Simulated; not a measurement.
Excited configurations of Po II: one electron is placed in a higher orbital outside [Hg] 6p2. The ground configuration is [Hg] 6p3. Method: Dirac Kohn-Sham, PBE, spin-unpolarised, spherical densities, finite nucleus; open shells are shared between the two j in proportion to 2j + 1; Fermi nuclear charge, rms radius 5.5628 fm; computed with a radial shooting solver on a logarithmic mesh with Libxc functionals. Excitation = E - E(ground); binding = E(ion) - E, where the ion is the core of charge +2; n* = 2/sqrt(2 binding) in atomic units, and the quantum defect is n - n*. Eigenvalue and <r> are those of j = l + 1/2.

outer orbital  excitation (eV)  binding (eV)     n*  quantum defect  eigenvalue (eV)  <r> (bohr)
5f                      13.432         3.768  3.800           1.200           -2.494       7.591
6d                      10.150         7.050  2.778           3.222           -4.683       4.632
6f                      14.530         2.670  4.515           1.485           -1.937       12.67
7s                       8.563         8.637  2.510           4.490           -6.647       4.985
7p                      10.891         6.309  2.937           4.063           -4.696       6.504
7f                      15.304         1.896  5.358           1.642           -1.462       19.44

The Delta-SCF ionisation energy is 17.200 eV (NIST Atomic Spectra Database: 19 eV, semi-empirical). Self-interaction in the functional shifts the binding energies and quantum defects, so they are the method's values and not measured ones. Spin polarisation and multiplet splitting are left out, so open shells lie too high by an amount that depends on their filling. Sharing an open shell by 2j + 1 raises it above the true ground level by a part of the spin-orbit splitting, which enters the differences from NIST.

Beside tabulated values, note that spin-unpolarised runs miss the spin-polarisation part of the exchange energy of open shells.

Cost: 8 timed runs behind this needed 0.22 to 0.32 s of wall time each (median 0.26 s), on one thread (processor not recorded).
